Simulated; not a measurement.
The structure below was handed to an optimiser as a first guess. C3H8Si (intended: SMILES C/C=C\[SiH3]), torsions set: H5-C1-C2-C3 = 0 deg, C2-C3-Si4-H10 = 0 deg.

```xyz
12

C     -1.0009    -1.1971     0.4268
C     -1.1796     0.2666     0.1441
C     -0.1724     1.0833    -0.2026
Si     1.5924     0.5398    -0.3874
H      0.0672    -1.4731     0.3036
H     -1.3079    -1.4247     1.4693
H     -1.6068    -1.7995    -0.2823
H     -2.1790     0.6841     0.2253
H     -0.3886     2.1302    -0.3897
H      1.6958    -0.8980    -0.0974
H      2.4364     1.2911     0.5533
H      2.0434     0.7972    -1.7630
```
Charge 0, spin multiplicity 1.

Level of theory: PBE0/def2-TZVP, restricted as run.

After 8 energy evaluations the energy has fallen by 3.38 kcal/mol and the intended bonds are there. The end point (Cs): minimum. The set torsions now read 0, 0°.

Final geometry:
Distances (Å): C1–C2 1.489, C1–H5 1.090, C1–H6 1.095, C1–H7 1.095, C2–C3 1.335, C2–H8 1.091, C3–Si4 1.859, C3–H9 1.090, Si4–H10 1.486, Si4–H11 1.489, Si4–H12 1.489; angles (°): C2–C1–H5 112.6, C2–C1–H6 110.4, C2–C1–H7 110.4, H5–C1–H6 108.4, H5–C1–H7 108.4, H6–C1–H7 106.4, C1–C2–C3 127.7, C1–C2–H8 114.5, C3–C2–H8 117.9, C2–C3–Si4 129.2, C2–C3–H9 116.2, Si4–C3–H9 114.6, C3–Si4–H10 113.2, C3–Si4–H11 109.8, C3–Si4–H12 109.8, H10–Si4–H11 108.3, H10–Si4–H12 108.3, H11–Si4–H12 107.4.

Bonds are judged by distance (1.2 times the sum of covalent radii, 1.32 for bridging hydrogen, 1.5 where pieces are held stiffly; atoms across a flat four-ring of two O, N, S or halogen bridges, and doubly bridged s-block atoms, are not joined).
